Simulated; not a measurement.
The fermium ion Fm17+, configuration [Hg] 5f3. Method: Dirac Kohn-Sham, exchange-only PBE, spin-unpolarised, spherical densities, finite nucleus; open shells fill j = l - 1/2 first; Fermi nuclear charge, rms radius 5.89 fm (estimated from 0.836 A^(1/3) + 0.57 fm); computed with a radial shooting solver on a logarithmic mesh with Libxc functionals.

Normalised radial functions P(r) = r R(r) (large component), r in bohr:

| r | 5s1/2 | 5p1/2 |
|---|---|---|
| 0.0007593 | 0.1733 | 0.0356 |
| 0.001005 | 0.2036 | 0.0451 |
| 0.001329 | 0.2363 | 0.0573 |
| 0.001759 | 0.2699 | 0.0733 |
| 0.002327 | 0.3016 | 0.0944 |
| 0.003055 | 0.3261 | 0.1213 |
| 0.004042 | 0.3380 | 0.1577 |
| 0.005348 | 0.3266 | 0.2049 |
| 0.007075 | 0.2801 | 0.2641 |
| 0.009362 | 0.1862 | 0.3341 |
| 0.01229 | 0.0434 | 0.4060 |
| 0.01626 | -0.1487 | 0.4676 |
| 0.02151 | -0.3498 | 0.4857 |
| 0.02846 | -0.4846 | 0.4150 |
| 0.03766 | -0.4490 | 0.2110 |
| 0.04983 | -0.1674 | -0.1280 |
| 0.06541 | 0.2859 | -0.4909 |
| 0.08654 | 0.6641 | -0.6715 |
| 0.1145 | 0.5570 | -0.4042 |
| 0.1515 | -0.1505 | 0.2948 |
| 0.2005 | -0.8940 | 0.9028 |
| 0.2652 | -0.7685 | 0.7058 |
| 0.3482 | 0.3265 | -0.3231 |
| 0.4606 | 1.4433 | -1.3787 |
| 0.6095 | 1.5486 | -1.5396 |
| 0.8064 | 0.8689 | -0.9290 |
| 1.067 | 0.2654 | -0.3158 |
| 1.412 | 0.0404 | -0.0558 |
| 1.853 | 0.0028 | -0.0047 |
| 2.452 | 0.0001 | -0.0001 |
| 3.244 | 0.0000 | 0.0000 |

5s1/2: eigenvalue -774.29 eV, 4 radial nodes at r = 0.0132, 0.0555, 0.144, 0.325 bohr, <r> = 0.561 bohr, 90 % of the charge inside 0.789 bohr. 5p1/2: eigenvalue -695.42 eV, 3 radial nodes at r = 0.0453, 0.136, 0.324 bohr, <r> = 0.575 bohr, 90 % of the charge inside 0.815 bohr.

The run behind this took 0.18 s (wall time) on one thread (processor not recorded).
